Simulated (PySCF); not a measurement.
# Computed properties of B(F)(OH)2(NH3) (BFH₅NO₂), SMILES N.OB(O)F (of its parts, which are bonded in the computed structure), neutral, multiplicity 1

B(F)(OH)2(NH3) (BFH5NO2), SMILES N.OB(O)F (of its parts, which are bonded in the computed structure), neutral, multiplicity 1. Coordinates come from a B3LYP-D3(BJ)/def2-SVP optimisation. The structure was generated by enumeration; whether it is a known compound was not checked. Other conformers were not sampled. All values are computed for the isolated molecule unless a solvent is named; none is compared with measurement here.

**Structure.** All 24 harmonic modes at B3LYP-D3(BJ)/def2-SVP (PySCF) are real, so it is a minimum.

**Vibrations.** The strongest infrared lines (harmonic, unscaled, degenerate partners summed) lie at 1249 cm⁻¹ (397 km/mol, B 52 %, H 30 %, O 10 %), 1308 cm⁻¹ (319 km/mol, B 71 %, O 15 %, H 13 %), 617 cm⁻¹ (199 km/mol, B 45 %, H 20 %, O 18 %, F 14 %). The softest mode is at 91 cm⁻¹ and the zero-point energy is 47.1 kcal/mol.

**Electronic structure.** B3LYP/def2-TZVP (PySCF) places the frontier levels at -7.80 and -0.18 eV, a gap of 7.62 eV, and gives a dipole moment of 3.94 D and a mean polarisability of 33.7 bohr³. PBE/def2-TZVP (PySCF) at the same geometry gives -6.31 and -0.63 eV, so its gap is 1.94 eV narrower. An orbital gap is neither the optical nor the fundamental gap.

**Excitations.** TDDFT-CAM-B3LYP/def2-SVPD (PySCF) has S1 at 7.19 eV (172 nm, f = 0.059, bright); the most intense of the 10 singlets computed lies at 9.09 eV (f = 0.06). T1 (TDA) is at 7.00 eV. TDDFT-PBE/def2-SVPD (PySCF) puts S1 at 5.56 eV. No vertical singlet excitation falls in the visible range (under 3.1 eV).

**NMR.** GIAO shifts at PBE0/pcSseg-1 (PySCF) (non-relativistic, atoms alike by connectivity averaged): ¹H from 1.2 to 2.5 ppm against TMS; ¹⁹F at -160.5 ppm against CFCl3; ¹¹B at -10.0 ppm against BF3.
